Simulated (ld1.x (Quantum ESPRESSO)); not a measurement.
Building the PAW potential for Co (LDA (PZ), scalar-relativistic).

Input for ld1.x (Quantum ESPRESSO) 7.5:

```
&input
   title='Co', zed=27., rel=1, dft='PZ', iswitch=3,
   config='[Ar] 3d7 4s1.5 4p0.5',
   nld=3, rlderiv=1.75, eminld=-10.0, emaxld=5.0, deld=0.04
 /
 &inputp
   pseudotype=3, lpaw=.true., tm=.true., lloc=-1, rcloc=1.55,
   nlcc=.true., new_core_ps=.true., rcore=0.65,
   which_augfun='PSQ', rmatch_augfun_nc=.true.,
   file_pseudopw='Co.UPF', file_wfcaegen='ae.wfc', file_wfcncgen='nc.wfc', file_beta='beta', file_chi='chi', file_wfcusgen='us.wfc'
 /
6
3S  1  0   2.00   0.00  1.20  1.60  0.0
4S  2  0   1.50   0.00  1.20  1.60  0.0
3P  2  1   6.00   0.00  1.15  1.45  0.0
4P  3  1   0.50   0.00  1.15  1.45  0.0
3D  3  2   7.00   0.00  0.85  0.95  0.0
3D  3  2   0.00   0.35  0.85  0.95  0.0
 &test
   configts(1)='3s2 3p6 3d7 4s1.5 4p0.5'
 /
```

Command:

```bash
ld1.x < Co.in > Co.out
```

Output (shortened: banner, matrices, multipoles, cross overlaps and the repeated all-electron block are left out):

```
Program LD1 v.7.5
     --------------------------- All-electron run ----------------------------

     Co
     scalar relativistic calculation

     atomic number is 27.00
     dft =PZ   lsd =0 sic =0 latt =0  beta=0.20 tr2=1.0E-14
     Exchange-correlation= PZ
                           (   1   1   0   0   0   0   0)
     mesh =1193 r(mesh) =  99.89935 a.u. xmin = -7.00 dx = 0.01250
     1 Ry =  13.60569312 eV, c = 137.03599908

     n l     nl                  e(Ry)          e(Ha)          e(eV)
     1 0     1S 1( 2.00)      -556.9517      -278.4759     -7577.7145
     2 0     2S 1( 2.00)       -66.0026       -33.0013      -898.0115
     2 1     2P 1( 6.00)       -56.6216       -28.3108      -770.3755
     3 0     3S 1( 2.00)        -7.5580        -3.7790      -102.8316
     3 1     3P 1( 6.00)        -4.8859        -2.4429       -66.4759
     3 2     3D 1( 7.00)        -0.6905        -0.3453        -9.3953
     4 0     4S 1( 1.50)        -0.4629        -0.2314        -6.2975
     4 1     4P 1( 0.50)        -0.1374        -0.0687        -1.8694

     final scf error:  2.4E-15 reached in  30 iterations

     Etot =   -2781.387287 Ry,   -1390.693644 Ha,  -37842.701884 eV

     Ekin =    2816.049337 Ry,    1408.024668 Ha,   38314.303094 eV
     Encl =   -6666.271123 Ry,   -3333.135562 Ha,  -90699.239176 eV
     Eh   =    1182.559545 Ry,     591.279772 Ha,   16089.542264 eV
     Exc  =    -113.725045 Ry,     -56.862523 Ha,   -1547.308065 eV

     normalization and overlap integrals

     s(1S/1S) =  1.000000  <r> =   0.0563  <r2> =    0.0043  r(max) =   0.0370
     s(2S/2S) =  1.000000  <r> =   0.2560  <r2> =    0.0774  r(max) =   0.2131
     s(2P/2P) =  1.000000  <r> =   0.2252  <r2> =    0.0623  r(max) =   0.1723
     s(3S/3S) =  1.000000  <r> =   0.7753  <r2> =    0.6948  r(max) =   0.6731
     s(3P/3P) =  1.000000  <r> =   0.8171  <r2> =    0.7892  r(max) =   0.6816
     s(3D/3D) =  1.000000  <r> =   1.0650  <r2> =    1.5307  r(max) =   0.6648
     s(4S/4S) =  1.000000  <r> =   2.8270  <r2> =    9.3149  r(max) =   2.2629
     s(4P/4P) =  1.000000  <r> =   4.1554  <r2> =   20.7795  r(max) =   3.1320

     ------------------------ End of All-electron run ------------------------

     --------------------- Generating PAW atomic setup --------------------

      Generating local potential from pseudized AE potential:
      Matching radius rcloc =   1.5500

      Local pseudo, rcloc= 1.536 Estimated cut-off energy=    10.45 Ry

      Computing core charge for nlcc:

       r > 0.66 : true rho core
      Core charge pseudized with two Bessel functions
      Integrated core pseudo-charge :   1.22
      Wfc-us  3S rcutus= 1.615  Estimated cut-off energy=    21.85 Ry
      Wfc-us  4S rcutus= 1.615  Estimated cut-off energy=    45.14 Ry
      Wfc-us  3P rcutus= 1.461  Estimated cut-off energy=    39.94 Ry
      Wfc-us  4P rcutus= 1.461  Estimated cut-off energy=    75.56 Ry
      Wfc-us  3D rcutus= 0.955  Estimated cut-off energy=   124.23 Ry
      Wfc-us  3D rcutus= 0.955  Estimated cut-off energy=   128.20 Ry

     Required augmentation: PSQ   radius:    1.600000

     Q pseudized with Bessel functions
     Expected ecutrho=     545.0136 due to l1=  2   l2=  2

     Estimated PAW energy = -371.146615 Ryd

     ------------------- End of pseudopotential generation -------------------

     Computing logarithmic derivative in   1.75143
     Computing logarithmic derivative in   1.75143
     Computing the partial wave expansion
     R is outside the sphere for l=    0 j= 0.00
     R is outside the sphere for l=    0 j= 0.00
     R is outside the sphere for l=    1 j= 0.00
     R is outside the sphere for l=    1 j= 0.00
     R is outside the sphere for l=    2 j= 0.00
     R is outside the sphere for l=    2 j= 0.00

     ---------------------- Testing the pseudopotential ----------------------

     Co
     scalar relativistic calculation

     atomic number is 27.00   valence charge is 17.00
     dft = SLA  PZ   NOGX NOGC   lsd =0 sic =0 latt =0  beta=0.20 tr2=1.0E-14
     mesh =1193 r(mesh) =  99.89935 xmin = -7.00 dx = 0.01250

     n l     nl             e AE (Ry)        e PS (Ry)    De AE-PS (Ry)
     1 0     3S   1( 2.00)       -7.55798       -7.55797       -0.00001
     2 1     3P   1( 6.00)       -4.88589       -4.88587       -0.00001
     3 2     3D   1( 7.00)       -0.69055       -0.69054       -0.00000
     2 0     4S   1( 1.50)       -0.46286       -0.46286        0.00000
     3 1     4P   1( 0.50)       -0.13740       -0.13738       -0.00001

     eps = 5.4E-15  iter = 16

     Etot =   -2781.387287 Ry,   -1390.693644 Ha,  -37842.701884 eV
     Etotps =  -371.146620 Ry,    -185.573310 Ha,   -5049.707022 eV

     Ekin =     328.576925 Ry,     164.288462 Ha,    4470.516807 eV
     Encl =    -836.027521 Ry,    -418.013760 Ha,  -11374.733891 eV
     Ehrt =     250.029088 Ry,     125.014544 Ha,    3401.819040 eV
     Ecxc =    -113.725112 Ry,     -56.862556 Ha,   -1547.308977 eV
     (Ecc =      -2.510217 Ry,      -1.255108 Ha,     -34.153239 eV)

     ---------------------- End of pseudopotential test ----------------------
```

The ghost test of this file was not conclusive. Its overlap operator is not positive definite in a basis up to 400 Ry (lowest eigenvalue s -696.48), so the file is unfit for use: the generalised eigenproblem breaks down once the basis is large enough, and its test numbers describe a broken file.

Generation and configuration tests took about 2.6 s on one core of a shared server CPU.

Transferability test of the new file with ld1.x, input:

```
&input
   title='Co', zed=27., rel=1, dft='PZ', iswitch=2,
   config='[Ar] 3d7 4s1.5 4p0.5'
 /
 &test
   file_pseudo='Co.UPF', nconf=10,
   configts(1)='3s2 3p6 3d7 4s1.5 4p0.5',
   configts(2)='3s2 3p6 3d7 4s2 4p0',
   configts(3)='3s2 3p6 3d7 4s1 4p0',
   configts(4)='3s2 3p6 3d7 4s0 4p0',
   configts(5)='3s2 3p6 3d8 4s0 4p0',
   configts(6)='3s2 3p6 3d6 4s0 4p0',
   configts(7)='3s2 3p6 3d6 4s2 4p1',
   configts(8)='3s1 3p6 3d7 4s2 4p0',
   configts(9)='3s2 3p6 3d7 4s1.5 4p0.5', lsdts(9)=1,
   configts(10)='3s2 3p6 3d7 4s2 4p0', lsdts(10)=1
 /
```

```bash
ld1.x < Co.test.in > Co.test.out
```

Pseudopotential blocks of its output, shortened (energy terms left out; the distinct warnings before each block abridged to one line each):

```
     ---------------------- Testing the pseudopotential ----------------------

     n l     nl             e AE (Ry)        e PS (Ry)    De AE-PS (Ry)
     1 0     3S   1( 2.00)       -7.55798       -7.55797       -0.00001
     2 1     3P   1( 6.00)       -4.88589       -4.88587       -0.00001
     3 2     3D   1( 7.00)       -0.69055       -0.69054       -0.00000
     2 0     4S   1( 1.50)       -0.46286       -0.46286        0.00000
     3 1     4P   1( 0.50)       -0.13740       -0.13738       -0.00001

     eps = 5.6E-15  iter = 16

     Etot =   -2781.387287 Ry,   -1390.693644 Ha,  -37842.701884 eV
     Etotps =  -371.146620 Ry,    -185.573310 Ha,   -5049.707022 eV

     ---------------------- End of pseudopotential test ----------------------

          Warning: n=1, l=0 expected 0 nodes, found 1
     Warning: n=2, l=1 expected 0 nodes, found 1
     Warning: n=3, l=1 expected 1 nodes, found 2
     ---------------------- Testing the pseudopotential ----------------------

     n l     nl             e AE (Ry)        e PS (Ry)    De AE-PS (Ry)
     1 0     3S   1( 2.00)       -7.48729       -7.45480       -0.03249  !
     2 1     3P   1( 6.00)       -4.81507       -4.79389       -0.02117  !
     3 2     3D   1( 7.00)       -0.62172       -0.60844       -0.01328  !
     2 0     4S   1( 2.00)       -0.41749       -0.39315       -0.02435  !
     3 1     4P   1( 0.00)       -0.10222       -0.10222        0.00000

     eps = 8.4E-15  iter = 46

     Etot =   -2781.547307 Ry,   -1390.773653 Ha,  -37844.879062 eV
     Etotps =  -371.218744 Ry,    -185.609372 Ha,   -5050.688308 eV
     dEtot_ae =      -0.160020 Ry
     dEtot_ps =      -0.072123 Ry,   Delta E=      -0.087896 Ry

     ---------------------- End of pseudopotential test ----------------------

          BEWARE! Errors in PS-KS equations
     Warning: n=2, l=0 expected 1 nodes, found 2
     Warning: n=3, l=2 expected 0 nodes, found 1
     ---------------------- Testing the pseudopotential ----------------------

     n l     nl             e AE (Ry)        e PS (Ry)    De AE-PS (Ry)
     1 0     3S   1( 2.00)       -8.14148       -5.99075       -2.15073  !
     2 1     3P   1( 6.00)       -5.46999       -5.46999        0.00000
     3 2     3D   1( 7.00)       -1.27044       -0.11602       -1.15442  !
     2 0     4S   1( 1.00)       -0.96136       -0.08296       -0.87840  !
     3 1     4P   1( 0.00)       -0.56452       -0.56452        0.00000

     eps = 4.2E-15  iter = 13

     Etot =   -2780.864088 Ry,   -1390.432044 Ha,  -37835.583398 eV
     Etotps =  -124.623650 Ry,     -62.311825 Ha,   -1695.591141 eV
     dEtot_ae =       0.523199 Ry
     dEtot_ps =     246.522970 Ry,   Delta E=    -245.999771 Ry

     ---------------------- End of pseudopotential test ----------------------

          ---------------------- Testing the pseudopotential ----------------------

     n l     nl             e AE (Ry)        e PS (Ry)    De AE-PS (Ry)
     1 0     3S   1( 2.00)       -8.89567       -8.89715        0.00148
     2 1     3P   1( 6.00)       -6.22460       -6.22827        0.00367
     3 2     3D   1( 7.00)       -2.01329       -2.01560        0.00231
     2 0     4S   1( 0.00)       -1.55191       -1.50885       -0.04305  !
     3 1     4P   1( 0.00)       -1.08071       -1.11883        0.03812  !

     eps = 7.6E-15  iter = 13

     Etot =   -2779.608381 Ry,   -1389.804191 Ha,  -37818.498637 eV
     Etotps =  -369.364942 Ry,    -184.682471 Ha,   -5025.466058 eV
     dEtot_ae =       1.778906 Ry
     dEtot_ps =       1.781678 Ry,   Delta E=      -0.002772 Ry

     ---------------------- End of pseudopotential test ----------------------
```

The test run then stopped with an error in new_paw_hamiltonian: “negative rho”.
